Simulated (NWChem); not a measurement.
|  | SMILES | formula | geometry optimised at |
|---|---|---|---|
| A | C1=CC=NB1O | C3H4BNO | B3LYP/6-31G* (spherical d) |
| B | OB1C=CN=C1 | C3H4BNO | B3LYP/6-31G* (spherical d) |
| C | C(=C(\Cl)C)/F | C3H4ClF | B3LYP/6-31G* (spherical d) |
| D | N1CB(C=1)C=O | C3H4BNO | B3LYP/6-31G* (spherical d) |

Task: Rank by dipole moment, lowest first, as NWChem gives it at TPSSh/def2-SVP. Flexible species stand in one conformer each, which need not be the lowest.

Result: C (0.49 D), A (0.77 D), D (1.60 D), B (2.17 D)
